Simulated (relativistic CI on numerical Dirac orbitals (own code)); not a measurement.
Radial parameters of Hs84+

Method of calculation: Dirac-Coulomb-Breit CI, KLI orbitals optimised for each configuration, model QED, unscaled Slater integrals (own radial code, finite nucleus).

Slater integrals F^k, G^k are unscaled and averaged over j, outside the closed core [Ne]; ζ comes from projecting the Hamiltonian with its Breit term on Σ l·s of the shell.

- 3s2 3p6 3d6: F^2(3d,3d) = 951280, F^4(3d,3d) = 614120, ζ(3d) = 1.3444e+06 cm⁻¹; <r>(3d) = 0.1071, <r^2>(3d) = 0.0133 (bohr units).
- 3s2 3p5 3d7: ζ(3p) = 1.2237e+07, F^2(3d,3d) = 950660, F^4(3d,3d) = 613700, F^2(3p,3d) = 834720, G^1(3p,3d) = 893690, G^3(3p,3d) = 591650, ζ(3d) = 1.3386e+06 cm⁻¹; <r>(3p) = 0.1155, <r^2>(3p) = 0.01569, <r>(3d) = 0.1072, <r^2>(3d) = 0.01331 (bohr units).
- 3s2 3p4 3d8: F^2(3p,3p) = 814380, ζ(3p) = 1.2239e+07, F^2(3d,3d) = 950020, F^4(3d,3d) = 613260, F^2(3p,3d) = 834460, G^1(3p,3d) = 893770, G^3(3p,3d) = 591590, ζ(3d) = 1.3328e+06 cm⁻¹; <r>(3p) = 0.1156, <r^2>(3p) = 0.0157, <r>(3d) = 0.1072, <r^2>(3d) = 0.01333 (bohr units).

Task: Give the Racah parameters of the d shell in 3s2 3p6 3d6.

Result: B = F²/49 − 5F⁴/441 = 12451 cm⁻¹ and C = 35F⁴/441 = 48740 cm⁻¹.

Averages of the first 10 configurations, taken without configuration mixing, which lowers the lowest level and can move excited configurations by several eV; other configurations of the list can lie among them:

```tsv
Configuration	Parity	States	Average energy above the lowest level (eV)
3s2 3p6 3d6	even	210	681.8
3s2 3p5 3d7	odd	720	2263.3
3s2 3p4 3d8	even	675	3858.5
3s 3p6 3d7	even	240	4216.3
3p6 3d8	even	45	7769.6
3s 3p5 3d8	odd	540	5795.0
3s2 3p6 3d5 4s	even	504	4880.9
3s2 3p6 3d5 4p	odd	1512	5629.3
3s2 3p4 3d7 4s	even	3600	8030.3
3s2 3p6 3d5 4d	even	2520	6246.9
```

Timing: the calculation behind this took 1.4 s on one thread (processor not recorded).
